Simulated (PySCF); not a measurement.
**Ionisation energy of Cf⁸⁵⁺ by level of theory**

Cf⁸⁵⁺ [Ne] 3s2 3p1 (2P) → Cf⁸⁶⁺ [Ne] 3s2 (1S), as a difference of total energies. All numbers are calculated (PySCF 2.14, scalar relativity by spin-free X2C-1e, in an even-tempered Gaussian basis (16 s from 32 bohr⁻², ratio 2.5; 13 p from 41 bohr⁻², ratio 2.5; 4 d from 150 bohr⁻², ratio 2.7; 4 f from 230 bohr⁻², ratio 2.7)). Correlated levels: outer shells: 1s2 frozen; virtual orbitals above 40 to 60 times the deepest correlated orbital energy dropped. The calculations carry no spin-orbit coupling.

```
                method  ionisation energy (eV)
                   UHF                 12619.5
    MP2 (outer shells)                 12620.4
SCS-MP2 (outer shells)                 12620.3
   CCSD (outer shells)                 12620.4
CCSD(T) (outer shells)                 12620.4
```

A first-order spin-orbit estimate (lowest level to lowest level, LS coupling) adds 842.4 eV.

Breit and QED terms and the two-electron picture change are absent.

First order in ζ underestimates the shift of j = l − 1/2 levels at high Z.

For comparison: 13660 ± 220 eV (theoretical estimate listed by NIST; NIST Atomic Spectra Database, ionization energies).
